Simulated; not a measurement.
Values are calculated unless marked as measured or tabulated.
Species: Se+. Configuration: [Ar] 3d9 4s2 4p3 4f1 (not the ground configuration).

Code: a radial shooting solver on a logarithmic mesh with Libxc functionals. Model: Dirac Kohn-Sham, LDA (Slater exchange, Perdew-Wang correlation), spin-unpolarised, spherical densities, finite nucleus; open shells are shared between the two j in proportion to 2j + 1; Fermi nuclear charge, rms radius 4.14 fm.

Energy parts (eV):
| part | energy |
|---|---|
| total | -65956.383 |
| kinetic | 67518.689 |
| electron-nucleus | -158388.531 |
| Hartree | 27182.925 |
| exchange-correlation | -2269.466 |

Orbitals (lengths in bohr, moments of r in powers of bohr; <r^-3> diverges for s and p1/2):
orbital      occ.  eigenvalue (eV)    <r^-3>  small-component weight
1s1/2           2        -12513.95         -                1.51e-02
2s1/2           2        -1639.857         -                2.97e-03
2p1/2           2        -1476.166         -                2.97e-03
2p3/2           4        -1434.503      1175                2.90e-03
3s1/2           2        -244.7786         -                7.18e-04
3p1/2           2        -188.6864         -                6.70e-04
3p3/2           4        -182.6545     171.7                6.52e-04
3d3/2         3.6         -85.5413     21.56                5.38e-04
3d5/2         5.4         -84.5906     20.90                5.33e-04
4s1/2           2         -37.4285         -                1.24e-04
4p1/2           1         -24.8183         -                9.48e-05
4p3/2           2         -24.2106     17.38                9.23e-05
4f5/2    0.428571          -2.4957  0.004476                3.95e-06
4f7/2    0.571429          -2.4956  0.004475                3.95e-06

The highest occupied level is 4f7/2 at -2.496 eV. Summed over all electrons, <r^2> = 106.1 bohr^2, which gives a Langevin (diamagnetic) susceptibility term of -84 x 10^-6 cm^3/mol.

Cost: the calculation behind this took 0.15 s of wall time on one thread (processor not recorded).
